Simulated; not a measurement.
C₁₄H₁₀CoN₂O₈⁻, that is cis-[Co(py)2(ox)2]2- with one electron fewer. Charge -1, multiplicity 5. Geometry PBE-D4/def2-SVP, that of the charge -2 quartet; atoms count from 1.

```
atom   x (Å)   y (Å)   z (Å)
 Co1   0.701   0.759   0.657
  N2  -1.094  -0.337   0.976
  C3  -1.014  -1.649   1.300
  C4  -2.140  -2.411   1.631
  C5  -3.409  -1.799   1.636
  C6  -3.482  -0.432   1.307
  C7  -2.308   0.261   0.985
  H8   0.011  -2.060   1.293
  H9  -2.018  -3.475   1.889
 H10  -4.315  -2.371   1.896
 H11  -4.447   0.101   1.301
 H12  -2.276   1.333   0.715
 N13   0.738  -0.048  -1.312
 C14  -0.021   0.529  -2.272
 C15   0.028   0.126  -3.611
 C16   0.899  -0.916  -3.986
 C17   1.692  -1.504  -2.981
 C18   1.584  -1.044  -1.663
 H19  -0.669   1.348  -1.913
 H20  -0.610   0.631  -4.354
 H21   0.964  -1.255  -5.033
 H22   2.398  -2.318  -3.217
 H23   2.167  -1.449  -0.815
 O24   0.827   0.970   2.675
 C25   1.630   0.179   3.316
 O26   1.863   0.197   4.532
 C27   2.336  -0.899   2.393
 O28   3.166  -1.689   2.856
 O29   1.927  -0.867   1.153
 O30  -0.568   2.336   0.118
 C31   0.030   3.459  -0.178
 O32  -0.532   4.539  -0.391
 C33   1.606   3.322  -0.282
 O34   2.287   4.292  -0.641
 O35   2.048   2.141   0.022
```

Single mean-field runs in def2-TZVP are fitted with def2-universal-jkfit.

Estimate the Mulliken populations of the heavy atoms from the PBE0/def2-TZVP orbitals of the program.


```tsv
atom	charge (e)	spin (α − β)	d electrons
Co1	0.60	3.09	7.07
N2	-0.01	0.07	–
C3	-0.05	-0.01	–
C4	-0.11	0.01	–
C5	-0.11	-0.01	–
C6	-0.11	0.01	–
C7	-0.05	-0.01	–
N13	-0.02	0.07	–
C14	-0.05	-0.01	–
C15	-0.11	0.01	–
C16	-0.11	-0.01	–
C17	-0.11	0.01	–
C18	-0.05	-0.01	–
O24	-0.38	0.19	–
C25	0.27	-0.01	–
O26	-0.38	0.03	–
C27	0.25	-0.01	–
O28	-0.37	0.04	–
O29	-0.50	0.14	–
O30	-0.50	0.14	–
C31	0.25	-0.01	–
O32	-0.37	0.04	–
C33	0.27	-0.01	–
O34	-0.38	0.03	–
O35	-0.38	0.19	–
```
Mulliken values depend strongly on the basis.

Where does the spin sit?

Summed by element: Co 3.09, N 0.13, C -0.04, H 0.01, O 0.81, of 4 unpaired in all. Largest on single atoms: Co1 3.09, O35 0.19, O24 0.19.

And the Mayer bond orders between heavy atoms (over 0.3)?

Co1–N2 0.45 (2.13 Å); Co1–N13 0.44 (2.13 Å); Co1–O24 0.64 (2.03 Å); Co1–O29 0.50 (2.10 Å); Co1–O30 0.50 (2.10 Å); Co1–O35 0.64 (2.03 Å); N2–C3 1.37 (1.35 Å); N2–C7 1.41 (1.35 Å); C3–C4 1.43 (1.40 Å); C4–C5 1.42 (1.41 Å); C5–C6 1.42 (1.41 Å); C6–C7 1.41 (1.40 Å); N13–C14 1.37 (1.35 Å); N13–C18 1.41 (1.35 Å); C14–C15 1.43 (1.40 Å); C15–C16 1.42 (1.41 Å); C16–C17 1.42 (1.41 Å); C17–C18 1.41 (1.40 Å); O24–C25 1.34 (1.30 Å); C25–O26 2.03 (1.24 Å); C25–C27 0.87 (1.59 Å); C27–O28 2.03 (1.24 Å); C27–O29 1.32 (1.31 Å); O30–C31 1.32 (1.31 Å); C31–O32 2.03 (1.24 Å); C31–C33 0.87 (1.59 Å); C33–O34 2.03 (1.24 Å); C33–O35 1.34 (1.30 Å).
